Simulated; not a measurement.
Consider the redistribution: `[SiH3][SiH2][SiH2][SiH2][GeH2][SiH3]` + `FC(F)[SiH2][SiH3]` → `F[CH](F)[GeH2][SiH3]` + `[SiH3][SiH2][SiH2][SiH2][SiH2][SiH3]`.

Gas-phase electronic energies from the program, PBE0-D4/def2-TZVP geometries. CCSD(T)/CBS adds triple-zeta CCSD(T) − MP2 to the extrapolated MP2 energy (def2 sets, frozen cores). Functionals use def2-TZVPP. B3LYP here is the variant with VWN-RPA as its local correlation; programs differ in this. For Ge outer-core shells are correlated without core-valence functions, which leaves a few kJ/mol of doubt a bond. Scalar relativity is left out up to krypton. One conformer a species, not always the lowest.

`[SiH3][SiH2][SiH2][SiH2][GeH2][SiH3]`:

Cartesian coordinates in Å:
```
Si -2.299 1.086 0.786
Si -0.444 2.144 -0.168
Si 0.100 1.070 -2.172
Si 0.396 -1.210 -1.751
Ge 1.884 -1.524 0.087
Si 0.811 -1.399 2.208
H -3.500 1.343 -0.054
H -2.562 1.575 2.166
H -2.072 -0.384 0.836
H 0.724 2.047 0.752
H -0.741 3.587 -0.392
H -0.991 1.277 -3.166
H 1.361 1.630 -2.735
H 0.946 -1.891 -2.956
H -0.916 -1.834 -1.425
H 2.548 -2.911 -0.030
H 3.009 -0.473 0.016
H -0.329 -2.352 2.251
H 0.298 -0.027 2.465
H 1.776 -1.752 3.283
```

`FC(F)[SiH2][SiH3]`:

Cartesian coordinates in Å:
```
F -1.526 0.829 -1.459
C -1.041 -0.438 -1.295
F -0.018 -0.598 -2.187
Si -0.391 -0.669 0.503
Si 1.296 0.895 0.927
H -1.838 -1.131 -1.588
H 0.103 -2.068 0.610
H -1.556 -0.496 1.411
H 0.760 2.272 0.775
H 2.425 0.690 -0.016
H 1.785 0.714 2.320
```

`F[CH](F)[GeH2][SiH3]`:

Cartesian coordinates in Å:
```
F 1.552 -0.052 -1.708
C 1.610 0.540 -0.482
F 1.234 1.840 -0.642
Ge 0.363 -0.382 0.784
Si -1.849 -0.261 -0.083
H 2.659 0.538 -0.164
H 0.504 0.325 2.143
H 0.863 -1.830 0.927
H -1.902 -0.925 -1.409
H -2.256 1.160 -0.216
H -2.777 -0.953 0.850
```

`[SiH3][SiH2][SiH2][SiH2][SiH2][SiH3]`:

Z-matrix (Å, degrees):
```
Si
Si 1 2.340
H 1 1.487 2 111.3
H 1 1.488 2 109.9 3 120.1
H 1 1.487 2 109.8 3 -120.3
Si 2 2.342 1 112.9 3 64.6
H 2 1.491 1 109.6 3 -57.6
H 2 1.491 1 107.8 3 -174.6
Si 6 2.339 2 111.1 1 -82.2
H 6 1.490 2 109.2 1 38.6
H 6 1.491 2 109.5 1 156.6
Si 9 2.338 6 110.0 2 52.0
H 9 1.491 6 109.8 2 172.5
H 9 1.490 6 109.0 2 -69.0
Si 12 2.339 9 109.4 6 53.5
H 12 1.489 9 108.7 6 -66.6
H 12 1.490 9 110.8 6 174.7
H 15 1.488 12 109.3 9 69.7
H 15 1.488 12 110.0 9 -49.0
H 15 1.487 12 111.6 9 -169.7
```

```
                               species  B3LYP-D4 energy (Eh)
`[SiH3][SiH2][SiH2][SiH2][GeH2][SiH3]`           -3533.12936
                   `FC(F)[SiH2][SiH3]`            -820.55071
                `F[CH](F)[GeH2][SiH3]`           -2608.08015
`[SiH3][SiH2][SiH2][SiH2][SiH2][SiH3]`           -1745.59198
```

(1) Work out ΔE.

Largest T1 diagnostic among the species: 0.014.

## Answers

(1) ΔE = (-2608.08015) + (-1745.59198) − (-3533.12936) − (-820.55071) = 0.00794 Eh = +20.8 kJ/mol. CCSD(T)/CBS gives +21.7 kJ/mol.

Wall-clock times of runs on species here (11 to 20 atoms): PBE0-D4/def2-TZVPP single point (4 runs), 1.9 to 6 s each on 2 to 4 threads, plus one NVIDIA H100 GPU for 2 of the runs; B3LYP-D4/def2-TZVPP single point (4 runs), 2.4 to 9.1 s each on 2 to 4 threads, plus one NVIDIA H100 GPU for 2 of the runs; PBE0-D4/def2-TZVP relaxation (4 runs), 22 to 27 s each on 2 to 4 threads, plus one NVIDIA H100 GPU for 3 of the runs; CCSD(T)/def2-TZVPP single point (4 runs), 4.2 s to 2.9 min each on 2 to 4 threads, plus one NVIDIA H100 GPU for 3 of the runs. They ran on AMD EPYC 7R13 or Arm Neoverse V1 (where recorded). Some hosts and some GPUs were shared, and the program was a development build.
